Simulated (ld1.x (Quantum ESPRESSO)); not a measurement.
## Sb (Z = 51): TM pseudisation with PBE, scalar-relativistic reference atom.

```json
{
 "Element": "antimony",
 "Generator": "ld1.x (Quantum ESPRESSO) 7.5",
 "Type": "norm-conserving Troullier–Martins (Kleinman–Bylander form)",
 "Functional": "PBE",
 "Relativity": "scalar-relativistic",
 "Frozen core": "[Kr]",
 "Valence charge": "15",
 "Reference configuration": "4d10 5s1 5p4",
 "Partial waves": "5s (bound): rc 2.00 bohr; 5p (bound): rc 2.50 bohr; 4d (bound): rc 0.35 bohr",
 "Local potential": "all-electron potential smoothed inside 0.80 bohr (lloc = -1)",
 "Core correction": "a·sin(br)/r model core inside 0.25 bohr"
}
```

(1) Is a potential produced?

Answers

(1) No. ld1.x (Quantum ESPRESSO) 7.5 stopped with "run_pseudo: Errors in PS-KS equation": the pseudo-atom solver did not find the valence states with the expected number of nodes, which is the usual sign of a ghost state. The 4d radius of 0.35 bohr lies inside the outermost node of the all-electron wave at 0.38 bohr. Before that it printed "Warning: n=3, l=2 expected 0 nodes, found 1".

Time and hardware: the calculation behind this lasted 1.5 s of wall time on one thread (processor not recorded).
